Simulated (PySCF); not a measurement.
1-chloro-1-fluoroethene (C2H2ClF), SMILES C=C(F)Cl. Atoms are numbered in the order given.

```xyz
6

C      1.0662    -1.2726     0.0000
C      0.0143    -0.4565     0.0000
F     -1.2414    -0.8904     0.0000
Cl     0.1004     1.2712     0.0000
H      2.0777    -0.8716     0.0000
H      0.9048    -2.3511     0.0000
```
Charge 0, spin multiplicity 1.

The structure is a stationary point at TPSSh-D3(BJ)/def2-SVP.

Two levels are set side by side: PBE/pcJ-1 (PySCF) and PBE0/pcJ-1 (PySCF). One-bond couplings, all four terms, same geometry. Isotopes: 13C, 19F, 1H, 35Cl. Differences are taken from unrounded values.

| quantity | PBE0 | PBE | PBE minus PBE0 |
|---|---|---|---|
| ¹J(C1,C2) (Hz) | 112.6 | 104.3 | -8.3 |
| ¹J(C2,F3) (Hz) | -403.7 | -432.3 | -28.6 |
| ¹J(C1,H5) (Hz) | 173.1 | 167.7 | -5.4 |
| ¹J(C1,H6) (Hz) | 166.7 | 161.4 | -5.4 |

Rough cost on one machine, each run with all the roots and properties that it gave: PBE0 against PBE about 3 times.
